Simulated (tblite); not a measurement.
C6H9FOSi.
Structure used (GFN2-xTB), in Å, numbered top down from 1:
```xyz
18
C6H9FOSi angstrom
C     -1.8067   -0.8230   -1.8077
C     -1.0016   -0.2283   -0.9423
C     -0.9955   -0.5231    0.4981
C     -0.4930    0.4864    1.4524
C     -0.6090    1.6936    1.9426
C      0.3074   -0.7279    1.2943
O      1.5627   -0.7296    0.7418
Si     2.3425    0.0469   -0.4283
F      3.8581   -0.2796   -0.0377
H     -1.7896   -0.5831   -2.8562
H     -2.5170   -1.5717   -1.4980
H     -0.3026    0.5280   -1.2721
H     -1.8156   -1.1577    0.8186
H     -1.4454    2.3267    1.6917
H      0.1176    2.0949    2.6308
H      0.2559   -1.4815    2.0767
H      2.1211   -0.5588   -1.7310
H      2.2017    1.4941   -0.3796
```

Computed with GFN2-xTB (tblite): harmonic, unscaled wavenumbers at the GFN2-xTB geometry, gas phase. This tight-binding method is rough: wavenumbers can miss measured ones by several per cent, in bad cases by 10 to 20. Modes of hydrogen on silicon can be 10 to 20 % off. One conformer, not necessarily the lowest.

Harmonic wavenumbers (cm⁻¹): 39.9, 59.1, 71.6, 116.6, 168.7, 187.5, 203.7, 247.1, 345.1, 425.4, 498.8, 551.0, 568.9, 607.5, 669.5, 686.3, 742.7, 763.7, 796.0, 822.7, 858.9, 885.1, 895.2, 897.4, 948.7, 988.3, 1014.6, 1045.8, 1059.7, 1105.2, 1189.8, 1246.3, 1275.9, 1300.6, 1312.9, 1412.3, 1424.0, 1695.1, 1870.7, 2305.1, 2343.3, 2982.2, 3016.7, 3068.2, 3079.2, 3098.4, 3104.0, 3136.1.

A = 1907, B = 916.4, C = 718.9 MHz; mass 144.041 u (most abundant isotopes); point group C1, symmetry number 1.

**Question.** What is the zero-point energy?

**Answer.** ½Σν̃ = 28566 cm⁻¹ = 81.67 kcal/mol.

**Question.** Entropy at 500 K, 1 bar (ideal gas, RRHO, classical rotation)?

**Answer.** Translation 43.40, rotation 31.47, vibration 54.03: S = 128.9 cal/(mol K).

**Question.** And Cp and H(500 K) − H(0)?

**Answer.** Cp = 58.46 cal/(mol K), of which vibrations give 50.52 (their classical limit is 48 R = 95.4); H(500 K) − H(0) = 17.44 kcal/mol without the zero-point energy, 13.46 from vibrations.

**Question.** Which modes carry the vibrational entropy at 500 K?

**Answer.** 39.9 cm⁻¹: 6.29; 59.1 cm⁻¹: 5.51; 71.6 cm⁻¹: 5.13; 116.6 cm⁻¹: 4.17; 168.7 cm⁻¹: 3.44; 187.5 cm⁻¹: 3.24 cal/(mol K); the other 42 give 26.26 together.

**Question.** What must be added to the electronic energy to get the Gibbs energy at 500 K and 1 bar?

**Answer.** ZPE + [H(500 K) − H(0)] − T·S = 81.67 + 17.44 − 64.45 = 34.66 kcal/mol.

**Question.** How do the functions run with temperature in this model?

**Answer.** 
| T (K) | S (cal/(mol K)) | Cp (cal/(mol K)) | H − H(0) (kcal/mol) | G − H(0) (kcal/mol) | ln q(vib) |
| --- | --- | --- | --- | --- | --- |
| 50 | 60.9 | 14.5 | 0.54 | -2.51 | 0.77 |
| 100 | 72.8 | 20.0 | 1.41 | -5.87 | 2.29 |
| 298.15 | 103.4 | 40.4 | 7.33 | -23.51 | 8.07 |
| 373.15 | 113.3 | 48.0 | 10.65 | -31.64 | 10.16 |
| 750 | 155.4 | 72.2 | 33.91 | -82.67 | 20.17 |
| 1000 | 177.5 | 80.8 | 53.11 | -124.36 | 26.13 |

q(vib) and H(0) count from the zero-point level.

**Question.** Blend soft modes into free rotors: weight 1/[1 + (100 cm⁻¹/ν̃)⁴] for the oscillator and the rest for a rotor with moment μB/(μ + B), μ = h/(8π²ν), B = 10⁻⁴⁴ kg m². What vibrational entropy results?

**Answer.** 49.04 cal/(mol K) in place of 54.03, which changes −T·S at 500 K by +2.50 kcal/mol.

Hindered rotation and anharmonicity are outside this model. Other conformers, if any are populated, would add a mixing term that is left out. The structure is chiral; the term R ln 2 for an equal mix with its mirror image is left out.

Timing: the GFN2-xTB harmonic vibrations run behind this (18 atoms in its input) needed 1.1 s of wall time on one thread of Arm Neoverse N1. The host was shared with other jobs.
